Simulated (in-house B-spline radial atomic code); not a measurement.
# Binding energies in the hassium ion Hs⁴⁺

NIST's tabulated ground configuration is [Rn] 5f14 6d4; each binding energy is the energy of the ion with one electron taken from that subshell, relaxed, less that of the parent. Level of theory: Dirac-Hartree-Fock, average of configuration, Fermi nucleus of rms radius 5.96664 fm; calculated with a radial B-spline atomic code at the basis-set limit. Energies include first-order Breit, QED and recoil terms.

```
subshell  X-ray name  binding energy (eV)  -ε (eV)  relaxation (eV)
      2s          L1              34816.5  35093.2             73.8
   2p1/2          L2                33759  34051.0             81.4
   2p3/2          L3              25041.4  25212.6             70.7
   3p1/2          M2               8856.1   8947.0             45.2
      4s          N1               2684.4   2718.1             21.8
   4p1/2          N2                 2450   2483.9             22.2
   4p3/2          N3               1855.1   1879.0             19.1
   4f5/2          N6                  916    936.7             20.5
   4f7/2          N7                887.9    907.5             20.0
      5s          O1                  714    726.8              9.6
   5p1/2          O2                611.1    623.4              9.4
   5p3/2          O3                  449    457.5              7.5
      6s          P1                160.4    163.5              2.4
   6p1/2          P2                123.5    126.2              2.1
   5f5/2           -                96.47   101.08             4.81
   5f7/2           -                92.07    96.37             4.59
   6p3/2          P3                90.98    92.38             1.27
      6d           -                48.88    49.45             0.57
```

Relaxation = -ε minus the binding energy without Breit, QED and recoil terms.

Q: What does it cost to remove both a 4p3/2 and a 4f7/2 electron?

A: 2790.1 eV, which is 47.12 eV more than the two single binding energies together.

Cost: 41 timed runs behind this needed 1.3 to 1.6 s of wall time each (median 1.4 s), on one thread (processor not recorded).
